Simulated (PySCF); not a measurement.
# Dipole moment and polarisability across levels of theory

C3H8SSi.
Z-matrix (Å and degrees, PBE0-D3(BJ)/def2-SVP geometry), rows numbered from 1:
```
C 
C   1  1.3375
C   2  1.4914  1  125.37
Si  3  1.8956  2  110.80  1   -97.63
S   4  2.1449  3  109.71  2    62.35
H   1  1.0949  2  121.52  3    -3.26
H   1  1.0928  2  121.26  3   177.74
H   2  1.0976  1  118.49  3  -176.64
H   3  1.1035  2  111.34  1   142.68
H   3  1.1019  2  111.63  1    21.95
H   4  1.4922  3  111.39  2   179.03
H   4  1.4956  3  109.01  2   -60.55
H   5  1.3544  4   92.90  3   -49.69
```

PySCF, dipoles from the SCF density, polarisabilities from static response with core orbitals frozen. Isolated species at its PBE0-D3(BJ)/def2-SVP geometry (one conformer only).

Problem. Compare the levels for these properties.

Solution. 

```json
{"level": "LDA/def2-SVPD", "μ (D)": "1.706", "α (Å³)": "13.48", "anisotropy (Å³)": "3.70"}
{"level": "PBE/def2-SVPD", "μ (D)": "1.681", "α (Å³)": "13.26", "anisotropy (Å³)": "3.64"}
{"level": "B3LYP/def2-SVPD", "μ (D)": "1.683", "α (Å³)": "12.89", "anisotropy (Å³)": "3.46"}
{"level": "PBE0/def2-SVPD", "μ (D)": "1.736", "α (Å³)": "12.78", "anisotropy (Å³)": "3.44"}
{"level": "BHandHLYP/def2-SVPD", "μ (D)": "1.736", "α (Å³)": "12.45", "anisotropy (Å³)": "3.32"}
{"level": "CAM-B3LYP/def2-SVPD", "μ (D)": "1.721", "α (Å³)": "12.65", "anisotropy (Å³)": "3.32"}
{"level": "wB97X-D/def2-SVPD", "μ (D)": "1.765", "α (Å³)": "12.63", "anisotropy (Å³)": "3.32"}
{"level": "LC-wPBE/def2-SVPD", "μ (D)": "1.799", "α (Å³)": "12.30", "anisotropy (Å³)": "3.20"}
{"level": "HF/def2-SVPD", "μ (D)": "1.831", "α (Å³)": "12.06", "anisotropy (Å³)": "3.22"}
{"level": "PBE0/6-31G*", "μ (D)": "2.159", "α (Å³)": "10.23", "anisotropy (Å³)": "3.89"}
{"level": "PBE0/6-31+G*", "μ (D)": "1.957", "α (Å³)": "11.80", "anisotropy (Å³)": "3.44"}
{"level": "PBE0/def2-SVP", "μ (D)": "1.750", "α (Å³)": "10.60", "anisotropy (Å³)": "3.88"}
{"level": "PBE0/aug-cc-pVDZ", "μ (D)": "1.704", "α (Å³)": "13.00", "anisotropy (Å³)": "3.53"}
{"level": "PBE0/def2-TZVP", "μ (D)": "1.635", "α (Å³)": "12.06", "anisotropy (Å³)": "3.84"}
{"level": "PBE0/def2-TZVPD", "μ (D)": "1.632", "α (Å³)": "12.97", "anisotropy (Å³)": "3.51"}
```

The anisotropy is √(½[(α1 − α2)² + (α2 − α3)² + (α3 − α1)²]). The dipole runs from 1.63 D (PBE0/def2-TZVPD) to 2.16 D (PBE0/6-31G*). No reference polarisability is at hand; against PBE0 in the largest diffuse basis at hand (def2-TZVPD) the other PBE0 rows deviate by 6-31G* -21%, 6-31+G* -9%, def2-SVP -18%, def2-SVPD -2%, aug-cc-pVDZ 0%, def2-TZVP -7%. In one basis (def2-SVPD) the functionals order the polarisability from HF (lowest) to LDA (highest), a spread of 12%. With PBE0 the polarisability is 10.96 Å³ without diffuse functions (mean of 6-31G*, def2-SVP and def2-TZVP) and 12.64 Å³ with them (mean of 6-31+G*, def2-SVPD, aug-cc-pVDZ and def2-TZVPD).

Cost: 15 timed runs behind this (inputs of 13 atoms) took 13 s to 2.5 min of wall time each (median 86 s), on one thread of Arm Neoverse N1. Among them: TDDFT PBE0/6-31G*, 13 s; TDDFT HF/def2-SVPD, 27 s; TDDFT PBE0/def2-TZVPD, 72 s; TDDFT B3LYP/def2-SVPD, 96 s; TDDFT wB97X-D/def2-SVPD, 1.9 min; TDDFT LC-wPBE/def2-SVPD, 2.5 min. This isn't a like-for-like benchmark. The hosts were shared with other jobs, which can slow a run.
